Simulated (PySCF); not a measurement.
Several orderings of computed values.

All species are isolated and taken at one optimised geometry, non-relativistic unless stated; the electronic structure was computed with PySCF and density fitting.

The conformers computed, where there is a choice (atom-mapped SMILES and torsion angles):
- `[N:1]#[C:2][CH2:3][CH2:4][C:5](=[S:6])[O:7][CH2:8][C:9]#[N:10]`: C2–C3–C4–C5 -56°, C3–C4–C5–S6 -80°, C4–C5–O7–C8 -176°, C5–O7–C8–C9 -84°
- `[CH3:1][CH:2]([CH3:3])[c:4]1[cH:5][n:6][n:7]([CH3:8])[n:9]1`: C1–C2–C4–C5 62°
- `[CH3:1][P@:2](=[O:3])([O-:4])[CH2:5][CH2:6][C:7]([F:8])([F:9])[F:10]`: C1–P2–C5–C6 180°, P2–C5–C6–C7 180°, C5–C6–C7–F8 -60°
- `[CH3:1][CH2:2][C@@H:3]([CH3:4])[n:5]1[cH:6][cH:7][n:8][n:9]1`: C1–C2–C3–C4 176°, C2–C3–N5–C6 -63°
- `[CH3:1][C:2]([CH3:3])([C:4]#[N:5])[CH2:6][C:7](=[O:8])[CH:9]=[O:10]`: C1–C2–C6–C7 60°, C2–C6–C7–O8 5°, C6–C7–C9–O10 -2°
- `[F:1][CH:2]([F:3])[c:4]1[cH:5][cH:6][cH:7][cH:8][cH:9]1`: F1–C2–C4–C5 -61°
- `[CH3:1][CH2:2][c:3]1[c:4]([CH3:5])[n:6][n:7][n:8]1[CH3:9]`: C1–C2–C3–C4 -90°
- `[CH3:1][CH:2]([CH3:3])[c:4]1[n:5][n:6][cH:7][n:8]1[CH3:9]`: C1–C2–C4–N5 -78°

The conformers of `CCP1CCSCC1` and `PCP1CCOCC1` aren't listed.

(1) Rank by smallest rotational constant, lowest first (GFN2-xTB).
A. `CC(C)C1=NN(C)N=C1`
B. `C[P@](=O)([O-])CCC(F)(F)F`
C. `n1n(ccn1)[C@@H](CC)C`
D. `N#CCCC(=S)OCC#N`

(2) By how much do the two ends of that ranking differ?

(3) Rank by dipole moment, highest first (PBE0/pcSseg-1 at GFN2-xTB geometries).
A. `CC(C)c1cnn(C)n1`
B. `CC[C@@H](C)n1ccnn1`
C. `FC(F)C1=CC=CC=C1`
D. `CCc1c(C)nnn1C`
E. `CC(C)c1nncn1C`
F. `CC(C)(C#N)CC(=O)C=O`

(4) By how much do the two ends of that ranking differ?

(5) Rank by HOMO energy, lowest first (PBE0/pcSseg-1 at GFN2-xTB geometries).
A. `CCP1CCSCC1`
B. `CCc1c(C)nnn1C`
C. `FC(F)c1ccccc1`
D. `CC(C)C1=NN(C)N=C1`
E. `CC[C@@H](C)N1C=CN=N1`
F. `n1nc(C(C)C)n(C)c1`
G. `N#CCCC(=S)OCC#N`

(6) Rank by HOMO–LUMO gap, highest first (PBE0/pcSseg-1 at GFN2-xTB geometries).
A. `CC(C)(C#N)CC(=O)C=O`
B. `O(C(=S)CCC#N)CC#N`
C. `CCc1c(C)nnn1C`
D. `CC[C@@H](C)n1ccnn1`
E. `PCP1CCOCC1`

(7) By how much do the two ends of that ranking differ?

Results:

(1) B (0.515 GHz), D (0.624 GHz), A (0.942 GHz), C (1.096 GHz).

(2) By 0.581 GHz, between `CC[C@@H](C)n1ccnn1` and `C[P@](=O)([O-])CCC(F)(F)F`.

(3) E (6.01 D), D (4.93 D), B (4.77 D), F (3.35 D), C (2.45 D), A (0.43 D).

(4) By 5.58 D, between `CC(C)c1nncn1C` and `CC(C)c1cnn(C)n1`.

(5) C (-7.73 eV), E (-7.49 eV), G (-7.37 eV), D (-7.19 eV), F (-6.95 eV), B (-6.79 eV), A (-6.33 eV).

(6) D (7.63 eV), E (7.24 eV), C (7.02 eV), B (5.21 eV), A (4.68 eV).

(7) By 2.95 eV, between `CC[C@@H](C)n1ccnn1` and `CC(C)(C#N)CC(=O)C=O`.

Timing: 10 timed runs behind this (PBE0/pcSseg-1 NMR shielding; inputs of 15 to 21 atoms) needed 25 s to 2.1 min of wall time each (median 41 s), on one thread of various Arm Neoverse and Intel Xeon processors (where recorded). Some hosts were shared with other jobs.
